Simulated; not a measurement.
Total energies of AlEt2Me (C₅H₁₃Al) from the program at PBE0-D4/def2-TZVP, gas phase (1 Eh = 27.2114 eV = 2625.5 kJ/mol). The reference geometry is relaxed at PBE0-D4/def2-SVP.

Cartesian coordinates in Å:
```
Al -0.048 0.074 -0.403
C 0.768 -1.658 0.078
C -0.263 -2.777 0.284
H 1.362 -1.534 1.002
H 1.487 -1.962 -0.704
H 0.205 -3.736 0.564
H -0.984 -2.534 1.084
H -0.853 -2.970 -0.629
C -0.607 1.328 1.017
C 0.417 2.439 1.288
H -0.796 0.765 1.949
H -1.575 1.786 0.741
H 0.087 3.132 2.082
H 1.391 2.034 1.612
H 0.608 3.054 0.393
C -0.279 0.560 -2.292
H 0.635 1.052 -2.671
H -1.108 1.268 -2.458
H -0.445 -0.320 -2.935
```

```csv
state,geometry,energy (Eh)
charge 0 singlet,reference,-440.51600
charge 1 doublet,reference,-440.19591
free Al atom (doublet),–,-242.24894
free C atom (triplet),–,-37.80537
free H atom (doublet),–,-0.50104
```

(1) Work out the vertical ionisation energy to the doublet.

(2) What is the binding energy per atom against free atoms?

(1) E(charge 1 doublet) − E(charge 0 singlet) = -440.19591 − (-440.51600) = 0.32009 Eh = 8.71 eV. For comparison, −ε of the highest occupied level is 6.89 eV at this level, 1.82 eV less.

(2) Atoms: 1 × (-242.24894) + 5 × (-37.80537) + 13 × (-0.50104) = -437.78931 Eh. Binding: -437.78931 − (-440.51600) = 2.72669 Eh = 74.20 eV, or 3.91 eV for each of 19 atoms (no zero-point energy, no counterpoise term).

Run times: of two timed runs behind this (PBE0-D4/def2-TZVP single point; inputs of 19 atoms), the shorter took 8.5 s of wall time and the longer 9 s, on one NVIDIA H100 GPU, with 2 threads of AMD EPYC 7R13. The hosts and some GPUs were shared, so the times are rough. The program was a development build.
